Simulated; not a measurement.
`CC(O)([SiH3])Cl` + H₂ → `CC([SiH3])Cl` + H₂O at 500 K and 1 bar (hydrogenolysis of a C–O bond).

Computed with an electronic-structure code on PBE0-D4/def2-TZVP structures; ΔE is electronic, products minus reactants. CCSD(T)/CBS is the MP2 limit (def2-TZVPP, def2-QZVPP) plus CCSD(T) − MP2 in def2-TZVPP, frozen cores. This one scheme is used for every species. Each species was taken in one conformer, which may not be the lowest.

```tsv
species	CCSD(T)/CBS energy (Eh)	H − E (kJ/mol)	S (J/(mol·K))
`CC(O)([SiH3])Cl`	-904.34029	274.7	419.4
H₂	-1.17544	41.0	145.5
`CC([SiH3])Cl`	-829.17173	256.4	387.8
H₂O	-76.37941	73.2	206.3
```

H − E and S are ideal-gas, rigid-rotor, harmonic terms from PBE0-D4/def2-TZVP, for one conformer and one mirror image of each species. For small species the MP2-based limit differs from directly extrapolated CCSD(T) by up to some mEh (0.8 for H₂); such offsets cancel only in part. 1 Eh = 2625.50 kJ/mol, R = 8.31446 J/(mol·K).

Task: By hand: ΔE, ΔH, ΔS and ΔG.

Result: ΔE = (-829.17173) + (-76.37941) − (-904.34029) − (-1.17544) = -0.03541 Eh = -93.0 kJ/mol. Δ(H − E) = 256.4 + 73.2 − 274.7 − 41.0 = 13.9, so ΔH = -79.1 kJ/mol. ΔS = 387.8 + 206.3 − 419.4 − 145.5 = 29.2 J/(mol·K). ΔG = -79.1 − 500 × (29.2)/1000 = -93.7 kJ/mol.

Task: By hand: the equilibrium constant, and the temperature at which ΔG would vanish if ΔH and ΔS stayed fixed.

Result: log₁₀ K = −ΔG/(RT ln 10) = 9.8. ΔH and −TΔS have one sign here, so there is no such temperature.

ΔH outweighs TΔS. A doubt of 5 kJ/mol in ΔE shifts log₁₀ K by 0.5 here. Other conformers and mirror images would add mixing entropy, several J/(mol·K) or more a flexible species. These are equilibria of isolated gas molecules and say nothing of rates. Largest T1 diagnostic: 0.011 (customary marks: 0.02 for closed shells, 0.045 for open ones).

Wall times of runs on species here (2 to 12 atoms): CCSD(T)/def2-QZVPP single point (2 runs), 0.15 to 1.4 s each on 2 threads; PBE0-D4/def2-TZVP relaxation (4 runs), 0.15 to 52 s each on 2 to 4 threads; MP2/def2-QZVPP single point (2 runs), 20 to 52 s each on 4 threads; PBE0-D4/def2-TZVP vibrational analysis (4 runs), 0.15 s to 3.8 min each on 2 to 4 threads. The processor was Arm Neoverse V1 (where recorded). Some hosts were shared with other jobs. The program was a development build.
